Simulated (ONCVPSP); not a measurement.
**An odd input for ONCVPSP 4.0.1 (chromium)**

Command:

```bash
oncvpspr.x < Cr.dat > Cr.out
```

Input:

```
# ATOM AND REFERENCE CONFIGURATION
# atsym  z   nc   nv     iexc    psfile
  Cr 24.00    4    4        4      upf
#
#   n    l    f
    1    0    2.00
    2    0    2.00
    2    1    6.00
    3    0    2.00
    3    1    6.00
    3    2    5.00
    4    0    0.50
    4    1    0.00
#
# PSEUDOPOTENTIAL AND OPTIMIZATION
# lmax
    3
#
#   l,   rc,      ep,       ncon, nbas, qcut
    0    2.90    0.00    5    8    2.60
    1    2.00    0.00    4    8    5.60
    2    1.75    0.00    4    8    8.40
    3    3.05    0.16    4    8    3.80
#
# LOCAL POTENTIAL
# lloc, lpopt,  rc(5),   dvloc0
    4    4    1.20   -1.00
#
# VANDERBILT-KLEINMAN-BYLANDER PROJECTORs
# l, nproj, debl
    0    2    1.80
    1    2    1.00
    2    1    0.60
    3    1    2.40
#
# MODEL CORE CHARGE
# icmod, fcfact, rcfact
    3    5.00    1.70
#
# LOG DERIVATIVE ANALYSIS
# epsh1, epsh2, depsh
   -3.00    5.00    0.02
#
# OUTPUT GRID
# rlmax, drl
    6.00    0.01
#
# TEST CONFIGURATIONS
# ncnf
    4
# nvcnf
#   n    l    f
    4
    3    1    6.00
    3    2    5.00
    4    0    1.00
    4    1    0.00
#
    4
    3    1    6.00
    3    2    5.00
    4    0    0.00
    4    1    0.00
#
    4
    3    1    6.00
    3    2    4.00
    4    0    0.00
    4    1    0.00
#
    4
    3    1    6.00
    3    2    4.00
    4    0    1.00
    4    1    1.00
#
```

This is an input that runs to its end, with one change: occupation of the last valence shell set to 0.00. The unchanged file is no sound one. Note: no bound ghost flagged; GHOST(+) flagged for s at 5.4 eV, f7/2 at 42.3 eV, f5/2 at 43.0 eV.

Task: How does the run end?

Result: The program refuses the input: "test_data: f <= 0.0, reference configuration line 8".

```
ONCVPSP  (Optimized Norm-Conservinng Vanderbilt PSeudopotential)
relativistic version 4.0.1

test_data: f <= 0.0, reference configuration line   8
ERROR: test_data found   1 ERROR; stopping
```
